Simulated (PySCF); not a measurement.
# A survey of 17O NMR shifts

Calculated, not measured (PySCF 2.14): PBE0/pcSseg-1 with gauge-including orbitals, coordinates at the GFN2-xTB level. One conformer, relativity neglected, one averaged value for each set of equivalent atoms, isolated molecule.

Shieldings were converted by a linear fit to measured shifts: 17O: δ = 266.70 − 0.911σ (rms 10.7 ppm, 155 shifts, 12.2 ppm with the 3 outliers that the fit left out vs liquid water, solution or neat liquid). Occasional misses reach two or three times the rms, and more in compound classes unlike the fitted ones.

Give the 17O shifts of `C=CCOC(=O)[SiH2]S[SiH3]`, `C[C@H]1OC(=O)[SiH2]1`, `O=CC[SiH2]C=O`, `CC1=CO[SiH2]O1`, `FCO[C@@H](F)CC(F)F`, `C=C[Si@](O)(C=O)[SiH2]SC`, `O=C1C[SiH2]O[C@@H](S[SiH3])C1`, `O=C1CC[SiH2]O1`.

Results:


```tsv
compound	environment	δ (ppm)
[CH2:1]=[CH:2][CH2:3][O:4][C:5](=[O:6])[SiH2:7][S:8][SiH3:9]	O6: ester carbonyl oxygen	414.3
[CH2:1]=[CH:2][CH2:3][O:4][C:5](=[O:6])[SiH2:7][S:8][SiH3:9]	O4: ester alkoxy oxygen	168.1
[CH3:1][C@H:2]1[O:3][C:4](=[O:5])[SiH2:6]1	O5: ester carbonyl oxygen	442.8
[CH3:1][C@H:2]1[O:3][C:4](=[O:5])[SiH2:6]1	O3: ester alkoxy oxygen	280.9
[O:1]=[CH:2][CH2:3][SiH2:4][CH:5]=[O:6]	O6: carbonyl oxygen	761.5
[O:1]=[CH:2][CH2:3][SiH2:4][CH:5]=[O:6]	O1: aldehyde oxygen	599.3
[CH3:1][C:2]1=[CH:3][O:4][SiH2:5][O:6]1	O6: oxygen bonded to C, Si, in a 5-membered ring	66.3
[CH3:1][C:2]1=[CH:3][O:4][SiH2:5][O:6]1	O4: oxygen bonded to C, Si, in a 5-membered ring	46.7
FCO[C@@H](F)CC(F)F	ether oxygen	89.3
[CH2:1]=[CH:2][Si@:3]([OH:4])([CH:5]=[O:6])[SiH2:7][S:8][CH3:9]	O6: carbonyl oxygen	789.9
[CH2:1]=[CH:2][Si@:3]([OH:4])([CH:5]=[O:6])[SiH2:7][S:8][CH3:9]	O4: oxygen bonded to Si, H	-34.1
[O:1]=[C:2]1[CH2:3][SiH2:4][O:5][C@@H:6]([S:7][SiH3:8])[CH2:9]1	O1: ketone oxygen	572.4
[O:1]=[C:2]1[CH2:3][SiH2:4][O:5][C@@H:6]([S:7][SiH3:8])[CH2:9]1	O5: oxygen bonded to C, Si, in a 6-membered ring	27.5
[O:1]=[C:2]1[CH2:3][CH2:4][SiH2:5][O:6]1	O1: carbonyl oxygen	381.2
[O:1]=[C:2]1[CH2:3][CH2:4][SiH2:5][O:6]1	O6: oxygen bonded to C, Si, in a 5-membered ring	145.8
```

Time and hardware: 8 timed runs behind this (PBE0/pcSseg-1 NMR shielding; inputs of 12 to 19 atoms) took 15 s to 1.9 min of wall time each (median 45 s), on one thread of Arm Neoverse N1 or Arm Neoverse V1. The hosts were shared, so the times are rough.
